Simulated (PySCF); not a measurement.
PySCF was given this input:
```python
from pyscf import gto, scf
from pyscf.hessian import thermo

mol = gto.M(
    atom='''
F    -1.14864827    0.18390028    0.09879902
B     0.09195458   -0.38886363   -0.24940129
O     1.23475770    0.03615195    0.04472690
''',
    basis='6-31g*',
    charge=-1,
    spin=1,
    verbose=3,
)

mf = scf.UHF(mol)
mf.kernel()
hess = mf.Hessian().kernel()
freq = thermo.harmonic_analysis(mf.mol, hess)
thermo.dump_normal_mode(mf.mol, freq)
th = thermo.thermo(mf, freq['freq_au'], 298.15, 101325)
thermo.dump_thermo(mf.mol, th)
```

What does this run give for the zero-point energy, Mulliken (on the basis functions themselves) charges in atom order, HOMO energy, <S^2>?


```
Quantity                                                                                 Result
------------------------------------------------------------------  ---------------------------
zero-point energy                                                                  4.7 kcal/mol
Mulliken (on the basis functions themselves) charges in atom order  F1 -0.53, B2 0.24, O3 -0.72
HOMO energy                                                                            -1.38 eV
<S^2>                                                                                     0.759
```

These values belong to the state on which the SCF converged, which isn't shown to be the lowest.
